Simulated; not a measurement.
CHCl, SMILES `[CH]Cl` (charge 0, multiplicity 1).

Cartesian coordinates (Å):
SMILES: [CH]Cl
```xyz
3

C     -0.2928     0.5263     0.0000
Cl     1.2439    -0.1567     0.0000
H     -0.9511    -0.3696     0.0000
```
Charge 0, multiplicity 1.

Frozen-core energies in 6-31g from the program at a geometry from PBE0-D3(BJ)/def2-TZVP; the HF reference has <S^2> = 0.00 and the T1 diagnostic is 0.022.

```
level     energy (Ha)  difference from CCSDTQ (mHa)
--------  -----------  ----------------------------
HF         -497.74156                        140.57
MP2        -497.85425                         27.88
CCSD       -497.87670                          5.43
CCSD(T)    -497.88116                          0.97
CCSDT      -497.88204                          0.09
CCSDT(Q)   -497.88213                          0.00
CCSDTQ     -497.88213                          0.00
```
